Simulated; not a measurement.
Program: an electronic-structure code.

input.yaml

```yaml
crystal:
  periodic: [false, false, false]
  atoms:
    - { symbol: Ti, position_ang: [0.320744, -0.032583, -0.150307] }
    - { symbol: Cl, position_ang: [0.20524, -0.058646, 2.085627] }
    - { symbol: O, position_ang: [2.024006, -0.106204, -0.645409] }
    - { symbol: H, position_ang: [2.644415, -0.849289, -0.763626] }
    - { symbol: F, position_ang: [-0.378671, 1.437182, -0.797323] }
    - { symbol: F, position_ang: [-0.507627, -1.445208, -0.772055] }
    - { symbol: Br, position_ang: [-3.864552, 0.06934, 1.989464] }
    - { symbol: H, position_ang: [0.470744, 0.067417, -0.150307] }
basis:
  gaussian: { orbitals: def2-SVP }
hamiltonian:
  xc: revpbe
neb:
  order_check: false
  images: 9
  f_tol: 0.05
  max_iterations: 8
  final_atoms:
    - { symbol: Ti, position_ang: [-0.40688785, -0.18900302, -0.6120104] }
    - { symbol: Cl, position_ang: [-0.21661242, 1.30345571, 3.26934718] }
    - { symbol: O, position_ang: [1.19324381, -0.6523196, -0.01101601] }
    - { symbol: H, position_ang: [1.76268535, -1.43645126, -0.11956896] }
    - { symbol: F, position_ang: [-0.52983205, 1.55729105, -0.64276459] }
    - { symbol: F, position_ang: [-0.59186624, -0.82337392, -2.23444159] }
    - { symbol: Br, position_ang: [-2.11866874, -1.17026443, 0.75857435] }
    - { symbol: H, position_ang: [-1.10496284, 0.45856448, 2.83388001] }
  initial_path: idpp
```

Run as:

```bash
$ dft run input.yaml --threads 4 --pin off --max-ram 5120MiB --backend cpu --events-out ev --progress --plain --runs-dir out
```

What happens when this is run, and what is wrong with the input?

The last atom was typed 0.18 Å from the first. The program accepted the input, but its numbers aren't properties of this system. The calculation hadn't finished when its time ran out.

```
WARN: NEB end point (image 0): max|allowed force component| = 5.285e3 eV/Å (the criterion of neb.relax_end_points is 1.000e-2). That is over neb.f_tol: it is no minimum, so the barrier can be far off. Relax it first
NEB end point (image 10): max|allowed force component| = 1.491e-2 eV/Å (the criterion of neb.relax_end_points is 1.000e-2)
NEB iter   1: max|band force component| = 2.465e2 eV/Å  barrier→ = 0.0000 eV  barrier← = 687.2202 eV  Δτ_max = 0.2000 Å  (4226 SCF iters)
Error: SIGTERM received: run cancelled behind 1126 evaluations of the mean field
```

Time and hardware: the revPBE/def2-SVP path search behind this (8 atoms in its input) was stopped at its time limit after 90 s of wall time on 4 threads of Arm Neoverse V2, with a peak memory of 0.34 GiB. The host was shared, and the program was a development build.
